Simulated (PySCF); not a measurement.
The same groups moved round the core (pyridine boryl). Gas-phase values, no solvent. One relaxed conformer stands for each flexible species; it need not be the lowest. Strings in code marks are SMILES.

The T1 excitation (TDA) from two functionals at the same geometries (B3LYP-D3(BJ)/def2-SVP), both in PySCF: PBE-D3(BJ)/def2-TZVP and M06-2X/def2-TZVP. Excitations are Tamm–Dancoff values on a coarser integration grid. The basis has no diffuse functions, so Rydberg states are missing or too high.

```json
[
 {"species": "`c1nc(B)ccc1`", "PBE-D3(BJ)/def2-TZVP (eV)": "2.41"},
 {"species": "`Bc1cccnc1`", "PBE-D3(BJ)/def2-TZVP (eV)": "2.73"},
 {"species": "`Bc1ccncc1`", "PBE-D3(BJ)/def2-TZVP (eV)": "2.42"}
]
```

### Question
What does M06-2X/def2-TZVP give for each?

### Answer

- `c1nc(B)ccc1`: 3.35
- `Bc1cccnc1`: 3.89
- `Bc1ccncc1`: 3.53
Over these rows, drawn at random from the members with no instability flagged (it was tested for open shells, ions and some series alone), PBE minus M06-2X: mean -1.07 eV, from -1.15 eV to -0.94 eV.
